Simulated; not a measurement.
Ag4+, 43 electrons, occupied as [Kr] 4d7.

All-electron calculation, scalar-relativistic Kohn-Sham, PBEsol, spin-polarised, spherical densities, finite nucleus; open shells are filled with parallel spins first (spin-orbit coupling, left out, can overturn this in heavy ions); Fermi nuclear charge, rms radius 4.5454 fm. Program: a radial shooting solver on a logarithmic mesh with Libxc functionals.

Energy parts (hartree):
total: -5309.13795
kinetic: 5515.27626
electron-nucleus: -12746.09513
Hartree: 2066.38601
exchange-correlation: -144.70508

Orbitals (lengths in bohr, moments of r in powers of bohr):
orbital  occ.  eigenvalue (hartree)      <r>
1s up       1             -932.4418  0.03112
1s down     1             -932.4417  0.03112
2s up       1             -139.1416   0.1350
2s down     1             -139.1173   0.1350
2p up       3             -125.0519   0.1177
2p down     3             -125.0333   0.1177
3s up       1             -27.23789   0.3688
3s down     1             -27.22424   0.3687
3p up       3             -22.61222   0.3677
3p down     3             -22.59686   0.3676
3d up       5             -15.31561   0.3458
3d down     5             -15.29298   0.3456
4s up       1              -5.59451   0.9011
4s down     1              -5.50087   0.8998
4p up       3              -4.23106   0.9769
4p down     3              -4.13498   0.9762
4d up       5              -2.24215    1.195
4d down     2              -2.14760    1.202
5s up       0              -1.59666    2.161
5s down     0              -1.54705    2.195
5p up       0              -1.26284    2.465
5p down     0              -1.22451    2.508

The highest occupied level is 4d down at -58.439 eV. The spin density at the nucleus is -2.709 e/bohr^3 (1s -0.098, 2s -1.286, 3s 0.267, 4s -1.593). Spin moment in Bohr magnetons: 3. The density falls to 0.001 e/bohr^3 at r = 2.89 bohr. Summed over all electrons, <r^2> = 22.92 bohr^2, which gives a Langevin (diamagnetic) susceptibility term of -18.2 x 10^-6 cm^3/mol. For comparison, the ionisation energy in NIST's Atomic Spectra Database is 65 eV (theoretical). In exact Kohn-Sham theory the highest level is minus the ionisation energy, but local and semilocal functionals leave it too shallow, through self-interaction and a potential that decays too fast; potentials with the right tail come closer. The electron density at the nucleus is 1.492e+05 e/bohr^3 (large components only).

The calculation behind this took 0.26 s of wall time on one thread (processor not recorded).
